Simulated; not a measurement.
Born–Oppenheimer molecular dynamics of ClF₂GeH₃O (8 atoms, charge 0, multiplicity 1). It starts at the highest image of a converged band, a first-order saddle point between two minima.

The calculation used RKS PBE-D4/def2-SVP.

| Property | Result |
| --- | --- |
| ensemble | NVE (velocity Verlet) |
| time step | 0.5 fs |
| steps asked | 200 |
| starting velocities drawn for | 300 K |
| seed | 5369 |

First frame:

```xyz
8
Properties=species:S:1:pos:R:3
Ge 0.061 0.120 -0.004
O -0.023 0.035 1.965
H -0.933 -0.012 2.319
F 1.641 -0.020 -0.737
Cl -1.398 1.407 -0.955
H -0.496 -1.311 -0.224
F 0.846 1.787 0.917
H 0.436 1.133 1.804
```

Task: What does the run give?

Result: All steps were run.

| Quantity | Value |
| --- | --- |
| steps done | 200 |
| time covered | 100 fs |
| mean temperature over the second half | 597 K |
| spread of the potential energy over the second half | 9.6 meV per atom |
| mean potential energy of the second half above the start | -28.8 meV per atom |

The conserved energy stayed within 0.13 meV per atom of its start (net change 0.05 meV per atom), so the integration is sound. The kinetic energy rose, since the run started high on the potential surface and went downhill. It ends in pieces (ClF2GeH + H2O), so much of that is their flight and rotation, not heat. A run of 0.1 ps of so small a system gives no equilibrium averages. The orbitals stay closed-shell, which can raise the energy where a bond breaks towards radicals; this wasn't checked here.

Task: What happens to the structure?

Result: Between its relaxed ends the band would form Ge1–F7, O2–H8 and break Ge1–O2, F7–H8. These pairs go: Ge1–F7 2.06 → 1.68 Å, O2–H8 1.20 → 1.01 Å, Ge1–O2 1.97 → 3.16 Å, F7–H8 1.17 → 3.32 Å. In the last frame they stand as after the step (other bonds may differ from the relaxed reactants and products). It ends as ClF2GeH + H2O. Pairs count as bonded within 1.25 times the sum of covalent radii (0.12 Å more for H–H). This is one draw of velocities; another would differ in detail.

Task: How do temperature and energy run in time?

Result: 
| time (fs) | T (K) | potential energy less start (eV) | conserved less start (meV/atom) |
| --- | --- | --- | --- |
| 0 | 300 | 0.000 | 0.00 |
| 3 | 229 | 0.056 | 0.04 |
| 6 | 187 | 0.088 | 0.05 |
| 9 | 214 | 0.067 | 0.02 |
| 12 | 198 | 0.079 | 0.05 |
| 15 | 241 | 0.046 | 0.00 |
| 18 | 205 | 0.074 | 0.09 |
| 21 | 347 | -0.037 | -0.04 |
| 24 | 354 | -0.041 | 0.05 |
| 27 | 432 | -0.102 | -0.01 |
| 30 | 401 | -0.077 | 0.09 |
| 33 | 524 | -0.174 | -0.06 |
| 36 | 499 | -0.154 | 0.07 |
| 39 | 564 | -0.205 | -0.07 |
| 42 | 582 | -0.219 | -0.07 |
| 45 | 538 | -0.184 | 0.08 |
| 48 | 596 | -0.230 | -0.12 |
| 51 | 536 | -0.183 | -0.04 |
| 54 | 494 | -0.150 | 0.08 |
| 57 | 579 | -0.217 | -0.12 |
| 60 | 522 | -0.172 | -0.02 |
| 63 | 494 | -0.150 | 0.07 |
| 66 | 575 | -0.214 | -0.11 |
| 69 | 518 | -0.169 | -0.02 |
| 72 | 465 | -0.127 | 0.07 |
| 75 | 541 | -0.187 | -0.08 |
| 78 | 564 | -0.205 | -0.03 |
| 81 | 553 | -0.196 | 0.06 |
| 84 | 648 | -0.270 | -0.06 |
| 87 | 715 | -0.322 | -0.04 |
| 90 | 709 | -0.316 | 0.04 |
| 93 | 745 | -0.346 | -0.06 |
| 96 | 759 | -0.356 | -0.01 |
| 99 | 769 | -0.363 | 0.03 |

Run time: 4.8 min on 2 threads of Arm Neoverse V2, with other jobs on the host, peak memory 0.15 GiB.
